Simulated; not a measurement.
One change: `CCC[S][AlH2]` becomes `CC[CH2][SbH2]`.

PBE0-D4/def2-TZVP geometries, multiplicity 1. Each molecule was computed in one conformer, which needn't be the lowest.

Elements past krypton have def2 core potentials.

| property | `CCC[S][AlH2]` |
| --- | --- |
| HOMO energy (PBE0/def2-TZVPP) / eV | -7.17 |
| HOMO energy (PBE/def2-TZVPP) / eV | -6.05 |
| HOMO–LUMO gap (PBE/def2-TZVPP) / eV | 4.04 |
| HOMO energy (B3LYP/def2-TZVPP) / eV | -6.93 |
| HOMO–LUMO gap (PBE0/def2-TZVPP) / eV | 5.90 |
| HOMO–LUMO gap (ωB97M-V/def2-TZVPP) / eV | 9.68 |

**Question.** What does the change do to each property? (Best estimate.)

**Answer.** Computed: 
```
                               property  `CC[CH2][SbH2]`  shift
     HOMO energy (PBE0/def2-TZVPP) / eV            -6.89   0.28
      HOMO energy (PBE/def2-TZVPP) / eV            -5.88   0.17
    HOMO–LUMO gap (PBE/def2-TZVPP) / eV             4.97   0.93
    HOMO energy (B3LYP/def2-TZVPP) / eV            -6.72   0.21
   HOMO–LUMO gap (PBE0/def2-TZVPP) / eV             6.72   0.82
HOMO–LUMO gap (ωB97M-V/def2-TZVPP) / eV            10.37   0.69
```

With PBE0 the HOMO rises by 0.28 eV and the LUMO rises by 1.10 eV, so the gap widens by about 0.82 eV. PBE moves the HOMO by 0.17 eV and ωB97M-V by 0.36 eV.

B3LYP here is the variant with VWN-RPA as its local correlation; programs differ in this.

Spin–orbit coupling is left out; it splits and shifts lone-pair levels of the heavy atoms by tenths of an eV.

Positive LUMOs are unbound, so they and the gaps depend on the basis.

Wall times of runs on species here (13 to 14 atoms): PBE0-D4/def2-TZVPP single point (2 runs), 4 to 4.9 s each; wB97M-V/def2-TZVPP single point (2 runs), 15 to 18 s each; PBE0-D4/def2-TZVP relaxation (2 runs), 28 to 49 s each. They ran on 4 threads of Arm Neoverse V1 or Intel Xeon Platinum 8259CL. The hosts were shared, so the times are rough. The program was a development build.
